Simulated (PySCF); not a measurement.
Molecule: SMILES O=CC#CC(F)(F)F, C$_{4}$HF$_{3}$O.

Bonds (- single, = double, # triple, : aromatic): O1=C2, C2-C3, C3#C4, C4-C5, C5-F6, C5-F7, C5-F8. C2 carries H9.

Frames of a GFN2-xTB Langevin trajectory at 300 K; GIAO PBE0/pcSseg-1 shieldings in PySCF, gas phase, non-relativistic; equivalent atoms averaged within each frame.

Scale: $^{17}$O (σ = 336.08 ppm) against H2O; $^{13}$C (σ = 186.93 ppm) and $^{1}$H (σ = 31.72 ppm) against TMS; CFCl3 for $^{19}$F (σ = 170.95 ppm) (reference shieldings calculated alike). The references are static minima.

Problem. How do the shifts (ppm) fluctuate along the trajectory?

Solution. 
```csv
time (fs),O1,C2,C5,C4,C3,F6/F7/F8,H9
250,811.3,185.8,125.5,97.6,91.6,-59.9,9.74
425,720.1,172.0,124.1,84.0,92.7,-58.6,10.38
625,807.3,182.9,122.9,89.9,89.4,-61.2,9.44
800,786.6,180.3,132.2,84.8,100.4,-36.0,9.74
1000,744.9,173.8,118.0,81.8,90.1,-72.3,9.22
mean of frames,774.0,179.0,124.5,87.6,92.8,-57.6,9.71
standard deviation,40.0,5.9,5.1,6.3,4.4,13.2,0.44
```

5 frames give an uncertainty of the mean of about the standard deviation over 2.2 at best, since frames this close in time may not be independent; classical motion lacks zero-point vibration, and the reference would need the same averaging.

Time and hardware: 5 timed runs behind this (PBE0/pcSseg-1 NMR shielding; inputs of 9 atoms) took 8.4 to 9.7 s of wall time each (median 8.9 s), on one thread of AMD EPYC 7R13. The hosts were shared with other jobs, which can slow a run.
